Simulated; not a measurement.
Values are calculated unless marked as measured or tabulated.
Q: The mean radii <r> (bohr) of the occupied orbitals of an atom or ion are listed with their occupations. Code: a radial shooting solver on a logarithmic mesh with Libxc functionals. Model: scalar-relativistic Kohn-Sham, XLYP, spin-polarised, spherical densities, point nucleus.

orbital  occ.      <r>
1s up       1  0.01157
1s down     1  0.01157
2s up       1  0.04856
2s down     1  0.04856
2p up       3  0.04691
2p down     3  0.04691
3s up       1   0.1258
3s down     1   0.1258
3p up       3   0.1329
3p down     3   0.1329
3d up       5   0.1216
3d down     5   0.1216
4s up       1   0.2697
4s down     1   0.2698
4p up       3   0.2959
4p down     3   0.2959
4d up       5   0.3057
4d down     5   0.3056
4f up       7   0.2945
4f down     7   0.2945
5s up       1   0.5442
5s down     1   0.5437
5p up       3   0.6198
5p down     3   0.6192
5d up       5   0.7109
5d down     5   0.7105
6s up       1    1.161
6s down     1    1.165
6p up       3    1.433
6p down     3    1.439
5f up       7   0.9479
5f down     4   0.9530
7s up       1    2.572

Name the element and its charge. Open shells, if any, are filled with parallel spins first.

A: Z = 102, nobelium, charge +4: No4+ in [Rn] 5f11 7s1. The 1s radius gives Z: for a bare nucleus <r> = (2 gamma + 1)/(2Z) with gamma = sqrt(1 - (Z/c)^2), 0.01145 bohr for Z = 102, and screening makes it slightly larger (0.01157 here). The occupations add up to 98, and the charge is Z minus that.

Cost: the run behind this took 0.56 s on one thread (processor not recorded).
